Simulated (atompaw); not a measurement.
## Dy: PAW (atompaw) pseudisation with PBEsol, scalar-relativistic reference atom.

atompaw 4.2.0.5 input, output lines left out:

```
Dy 66
GGA-PBESOL scalarrelativistic loggrid 2001 logderivrange -6 5 276
6 6 5 4 0 0
6 0 0
6 1 0
5 2 0
4 3 9
0 0 0
c
c
c
c
c
v
c
c
c
v
v
c
c
v
v
3
2.60 2.50 2.10 1.50
y
1.65
n
n
y
-0.5
n
y
-0.75
n
custom polynom gramschmidtortho sinc
bessel
2.60
2.60
1.75
2.60
2.05
2.05
1.55
1.55
```

All-electron outer shells of the reference configuration (PBEsol, scalar-relativistic, ld1.x):

| shell | level (eV) | outermost node (bohr) | outermost maximum (bohr) |
| --- | --- | --- | --- |
| 4d | -185.51 | 0.26 | 0.53 |
| 5s | -78.36 | 0.63 | 1.14 |
| 5p | -53.67 | 0.67 | 1.30 |
| 4f | -34.74 | – | 0.53 |
| 5d | -24.82 | 0.75 | 1.75 |
| 6s | -22.91 | 1.51 | 2.78 |
| 6p | -17.27 | 1.76 | 3.31 |

**Question.** Estimate the cutoffs (Ry, on a coarse ladder) from which the occupation-weighted sum of valence levels, in a spherical-Bessel basis at the reference potential, stays within 10 and 1 mRy of its value at 400 Ry.

**Answer.** 80 Ry and 140 Ry.

**Question.** Does the potential have ghost states?

**Answer.** Ghost state, extra bound levels that the all-electron valence spectrum of the same l lacks: s at -92.9 eV. A true bound ghost makes a file unfit for plane-wave use.

**Question.** Is the overlap operator S = 1 + Σ q|β⟩⟨β| positive definite (Bessel basis up to 400 Ry)?

**Answer.** Yes: its lowest eigenvalue is 0.17 (s channel).

**Question.** Which valence shell sets the plane-wave cutoff?

**Answer.** 4f: its level needs 80 Ry to come within 1 mRy, against 21 Ry for 5p.

Time and hardware: the atompaw run behind this needed 23 s of wall time on one thread (processor not recorded).
